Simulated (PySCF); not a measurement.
C2H7ClSi (SMILES C[SiH](C)Cl), singlet, geometry from GFN2-xTB.

The PySCF input:
```python
from pyscf import gto, scf, dft, tdscf

mol = gto.Mole()
mol.atom = '''
    Si   -0.20058156   -0.22171187    0.46080281
    C     1.23550031   -1.46516200    0.46262889
    C    -1.67140914   -0.90079669   -0.53117133
    Cl    0.43271820    1.49896905   -0.41447616
    H    -0.60387887    0.11185755    1.82989465
    H     0.94523631   -2.40037188    0.93127316
    H     2.09276624   -1.07764331    1.00582478
    H     1.56631398   -1.69218619   -0.54775776
    H    -2.49049841   -0.18782007   -0.56107970
    H    -2.05092057   -1.81867953   -0.09303854
    H    -1.39163332   -1.11791208   -1.55900655
'''
mol.basis = '6-31g'
mol.verbose = 3
mol.build()

mf = dft.RKS(mol)
mf.xc = 'pbe0'
mf.kernel()
td = mf.TDDFT()
td.nstates = 5
td.kernel()
td.analyze()
```

### Question
What is the computed HOMO energy (PBE0/6-31G, TDDFT in PySCF)?

### Answer
-8.43 eV

### Question
What lowest excitation energy found does PBE0/6-31G, TDDFT give?

### Answer
7.95 eV

### Question
Estimate the total energy that PBE0/6-31G, TDDFT returns for this input.

### Answer
-829.7003 Eh

### Question
What is the computed number of basis functions (PBE0/6-31G, TDDFT)?

### Answer
58

### Question
Predict the excitation energies found from PBE0/6-31G, TDDFT.

### Answer
7.95, 8.04, 9.16, 9.22, 9.48 eV

### Question
What HOMO-LUMO gap does PBE0/6-31G, TDDFT give?

### Answer
9.46 eV
